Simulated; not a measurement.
Family: cubic cages (RSiO1.5)8. Isolated molecules, 0 K electronic values unless said otherwise. Each species was relaxed from one start; no search for lower structures was made at this level. Multiplicities of some members were assumed.

The numbers are results of PBE0-D3(BJ)/def2-SVP // PBE-D3(BJ)/def2-SVP, not measurements.

```json
[
 {"species": "R = H ((HSiO1.5)8 cube)", "LUMO (eV)": "0.45", "HOMO (eV)": "-8.94", "vertical ionisation energy (Delta-SCF) (eV)": "10.36", "dipole moment (D)": "0.00"},
 {"species": "R = Cl", "LUMO (eV)": "-0.88", "HOMO (eV)": "-9.64", "vertical ionisation energy (Delta-SCF) (eV)": "10.79", "dipole moment (D)": "(withheld)"},
 {"species": "R = OH ((OHSiO1.5)8 cube)", "LUMO (eV)": "-0.07", "HOMO (eV)": "-9.05", "vertical ionisation energy (Delta-SCF) (eV)": "(withheld)", "dipole moment (D)": "–"},
 {"species": "R = CH3", "LUMO (eV)": "0.82", "HOMO (eV)": "-8.22", "vertical ionisation energy (Delta-SCF) (eV)": "(withheld)", "dipole moment (D)": "0.00"},
 {"species": "R = C2H5 ((C2H5SiO1.5)8 cube)", "LUMO (eV)": "(withheld)", "HOMO (eV)": "-8.27", "vertical ionisation energy (Delta-SCF) (eV)": "9.32", "dipole moment (D)": "–"},
 {"species": "R = CH2=CH ((CH2=CHSiO1.5)8 cube)", "LUMO (eV)": "-0.52", "HOMO (eV)": "-7.81", "vertical ionisation energy (Delta-SCF) (eV)": "8.84", "dipole moment (D)": "(withheld)"},
 {"species": "R = CF3 ((CF3SiO1.5)8 cube)", "LUMO (eV)": "-1.31", "HOMO (eV)": "(withheld)", "vertical ionisation energy (Delta-SCF) (eV)": "(withheld)", "dipole moment (D)": "0.00"},
 {"species": "R = OCH3", "LUMO (eV)": "(withheld)", "HOMO (eV)": "-8.34", "vertical ionisation energy (Delta-SCF) (eV)": "9.46", "dipole moment (D)": "–"},
 {"species": "R = SiH3 ((SiH3SiO1.5)8 cube)", "LUMO (eV)": "-0.08", "HOMO (eV)": "-8.37", "vertical ionisation energy (Delta-SCF) (eV)": "(withheld)", "dipole moment (D)": "0.00"},
 {"species": "R = NH2 ((NH2SiO1.5)8 cube)", "LUMO (eV)": "0.78", "HOMO (eV)": "-7.17", "vertical ionisation energy (Delta-SCF) (eV)": "8.34", "dipole moment (D)": "–"}
]
```

**Question.** Some entries are withheld; supply them.

**Answer.** 
- R = Cl, dipole moment (D): 0.00
- R = OH ((OHSiO1.5)8 cube), vertical ionisation energy (Delta-SCF) (eV): 10.34
- R = CH3, vertical ionisation energy (Delta-SCF) (eV): 9.52
- R = C2H5 ((C2H5SiO1.5)8 cube), LUMO (eV): 0.68
- R = CH2=CH ((CH2=CHSiO1.5)8 cube), dipole moment (D): 0.83 (for the one conformer relaxed; the value depends on how the vinyl groups are turned, and a centrosymmetric conformer has no dipole)
- R = CF3 ((CF3SiO1.5)8 cube), HOMO (eV): -10.46
- R = CF3 ((CF3SiO1.5)8 cube), vertical ionisation energy (Delta-SCF) (eV): 11.56
- R = OCH3, LUMO (eV): 0.08
- R = SiH3 ((SiH3SiO1.5)8 cube), vertical ionisation energy (Delta-SCF) (eV): 9.37
